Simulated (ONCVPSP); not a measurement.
Pseudopotential generation for Te (Z = 52): ONCV, PBE, fully relativistic.

Input for ONCVPSP 4.0.1:

```
# ATOM AND REFERENCE CONFIGURATION
# atsym  z   nc   nv     iexc    psfile
  Te 52.00    9    2        4      upf
#
#   n    l    f
    1    0    2.00
    2    0    2.00
    2    1    6.00
    3    0    2.00
    3    1    6.00
    3    2   10.00
    4    0    2.00
    4    1    6.00
    4    2   10.00
    5    0    2.00
    5    1    4.00
#
# PSEUDOPOTENTIAL AND OPTIMIZATION
# lmax
    2
#
#   l,   rc,      ep,       ncon, nbas, qcut
    0    1.50    0.00    4    8    4.20
    1    1.65    0.00    4    8    4.20
    2    1.40    0.46    4    8    6.80
#
# LOCAL POTENTIAL
# lloc, lpopt,  rc(5),   dvloc0
    4    4    0.90   -1.00
#
# VANDERBILT-KLEINMAN-BYLANDER PROJECTORs
# l, nproj, debl
    0    2    2.40
    1    3    0.40
    2    2    0.80
#
# MODEL CORE CHARGE
# icmod, fcfact, rcfact
    3    5.50    1.80
#
# LOG DERIVATIVE ANALYSIS
# epsh1, epsh2, depsh
   -2.00    5.00    0.02
#
# OUTPUT GRID
# rlmax, drl
    6.00    0.01
#
# TEST CONFIGURATIONS
# ncnf
    4
# nvcnf
#   n    l    f
    2
    5    0    2.00
    5    1    3.00
#
    2
    5    0    2.00
    5    1    2.00
#
    2
    5    0    2.00
    5    1    1.00
#
    2
    5    0    0.00
    5    1    6.00
#
```

Command:

```bash
oncvpspr.x < Te.dat > Te.out
```

Output (shortened: citation, most of the input echo, consistency checks and plot data are left out):

```
ONCVPSP  (Optimized Norm-Conservinng Vanderbilt PSeudopotential)
relativistic version 4.0.1

#   n    l    f        energy (Ha)
    1    0    2.00    -1.1615307D+03
    2    0    2.00    -1.7806127D+02
    2    1    6.00    -1.5673603D+02    -1.6682336D+02
    3    0    2.00    -3.5436063D+01
    3    1    6.00    -2.8936953D+01    -3.0817039D+01
    3    2   10.00    -2.0399599D+01    -2.0792710D+01
    4    0    2.00    -6.0354589D+00
    4    1    6.00    -4.0915562D+00    -4.4484053D+00
    4    2   10.00    -1.5074105D+00    -1.5613101D+00
    5    0    2.00    -5.5462653D-01
    5    1    4.00    -2.0975014D-01    -2.3886573D-01

Reference configufation results
  iterations    25
  all-electron total energy (Ha)   -6.79680308D+03

Begin loop to  construct optimized pseudo wave functions
and semi-local pseudopoentials for all angular momenta

   Wellstate for l =  0  n =  7 kap= -1
     eigenvalue =   1.8454
     asymptotic potential =   2.3454
     half-point radius =  4.0310

Calculating optimized projector #   1

 for l=   0

    Fraction of norm inside rc  0.193259
    Optimizing pswf for qcut=   4.19 a_B^-1,  ecut=   8.76 Ha

optimize: ERROR ps0norm > uunorm, code will stop
```

The run stopped because the continuity conditions at rc already need more norm inside rc than the all-electron wave has, so norm conservation cannot be met.

The run took about 0.28 s on one core of a shared server CPU.
